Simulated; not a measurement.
The cluster MgC₄⁺. Total charge 1; doublet. Geometry PBE0-D4/def2-SVP, basis def2-TZVP.

```csv
atom,x (Å),y (Å),z (Å)
Mg1,-0.0422,0.3369,1.4567
C2,-0.7399,1.4247,-0.3033
C3,0.3319,-0.7716,-0.6275
C4,0.7374,-1.4038,0.3936
C5,-0.2872,0.4138,-0.9196
```

```
run  HOMO (eV)  LUMO (eV)
  A     -12.77     -10.10
  B     -13.66      -9.00
  C     -12.84      -9.77
  D     -11.86     -10.71
  E     -11.76     -11.17
```

Another isomer (doublet) lies 0.24 eV lower at PBE0-D4/def2-TZVP; other spin states weren't run for this one.

HOMO and LUMO are taken over both spins.

Q: The runs used BHLYP, PBE, PBE0, r2SCAN, r2SCAN0. Estimate which is which.

A: A PBE0 (25 % exact exchange); B BHLYP (50 % exact exchange); C r2SCAN0 (25 % exact exchange); D r2SCAN (0 % exact exchange); E PBE (0 % exact exchange). Exact exchange lowers occupied and raises empty levels; among semilocal functionals meta-GGAs tend to open the gap a little, and such runs are hard to tell apart. The gap grows from 0.59 eV (PBE) to 4.65 eV (BHLYP).

Run times: 5 timed runs behind this (inputs of 5 atoms) needed 2.2 to 10 s of wall time each (median 6 s), on 4 threads of Arm Neoverse V1. For example: PBE0-D4/def2-TZVP single point, 6.5 s. The hosts were shared, so the times are rough. The program was a development build.
